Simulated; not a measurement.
C₂H₂ClFOSi, SMILES `FC1=CO[SiH]1Cl` at its PBE0-D4/def2-TZVP geometry, where that method's forces vanish. Total charge 0; spin multiplicity 1.

```json
{"atom": "F1", "x (Å)": "-1.937", "y (Å)": "1.100", "z (Å)": "0.604"}
{"atom": "C2", "x (Å)": "-0.809", "y (Å)": "0.544", "z (Å)": "0.194"}
{"atom": "C3", "x (Å)": "0.160", "y (Å)": "1.050", "z (Å)": "-0.579"}
{"atom": "O4", "x (Å)": "1.159", "y (Å)": "0.080", "z (Å)": "-0.708"}
{"atom": "Si5", "x (Å)": "0.302", "y (Å)": "-0.911", "z (Å)": "0.365"}
{"atom": "Cl6", "x (Å)": "-0.216", "y (Å)": "-2.705", "z (Å)": "-0.426"}
{"atom": "H7", "x (Å)": "0.313", "y (Å)": "2.002", "z (Å)": "-1.073"}
{"atom": "H8", "x (Å)": "1.028", "y (Å)": "-1.161", "z (Å)": "1.624"}
```

Question: For each bond, give half the difference of the two atoms' forces along it (eV/Å; positive pushes the atoms apart) under PBE-D4, r2SCAN-D4, B3LYP-D4, ωB97M-V in def2-TZVPP. (Estimate.)

Answer: the program gave:
```json
{"bond": "F1–C2", "length (Å)": "1.323", "PBE-D4": "0.34", "r2SCAN-D4": "0.24", "B3LYP-D4": "0.41", "ωB97M-V": "0.41"}
{"bond": "C2–C3", "length (Å)": "1.338", "PBE-D4": "0.35", "r2SCAN-D4": "0.14", "B3LYP-D4": "-0.07", "ωB97M-V": "-0.21"}
{"bond": "C2–Si5", "length (Å)": "1.839", "PBE-D4": "0.00", "r2SCAN-D4": "-0.10", "B3LYP-D4": "-0.05", "ωB97M-V": "-0.10"}
{"bond": "C3–O4", "length (Å)": "1.398", "PBE-D4": "0.41", "r2SCAN-D4": "0.32", "B3LYP-D4": "0.36", "ωB97M-V": "0.33"}
{"bond": "C3–H7", "length (Å)": "1.084", "PBE-D4": "-0.13", "r2SCAN-D4": "-0.18", "B3LYP-D4": "-0.26", "ωB97M-V": "-0.17"}
{"bond": "O4–Si5", "length (Å)": "1.694", "PBE-D4": "0.53", "r2SCAN-D4": "0.13", "B3LYP-D4": "0.15", "ωB97M-V": "0.03"}
{"bond": "Si5–Cl6", "length (Å)": "2.028", "PBE-D4": "0.10", "r2SCAN-D4": "0.03", "B3LYP-D4": "0.13", "ωB97M-V": "0.05"}
{"bond": "Si5–H8", "length (Å)": "1.474", "PBE-D4": "-0.03", "r2SCAN-D4": "-0.05", "B3LYP-D4": "-0.22", "ωB97M-V": "-0.22"}
```

B3LYP here is the variant with VWN-RPA as its local correlation; programs differ in this.

Wall times of runs on this molecule (8 atoms): PBE-D4/def2-TZVPP single point, 2.3 s; PBE0-D4/def2-TZVPP single point, 3.1 s; B3LYP-D4/def2-TZVPP single point, 4 s; B97M-V/def2-TZVPP single point, 6 s; PBE0-D4/def2-TZVP relaxation, 29 s; PBE0-D4/def2-TZVP vibrational analysis, 1.8 min. They ran on 4 threads of AMD EPYC 7B13. The hosts were shared with other jobs. The program was a development build.
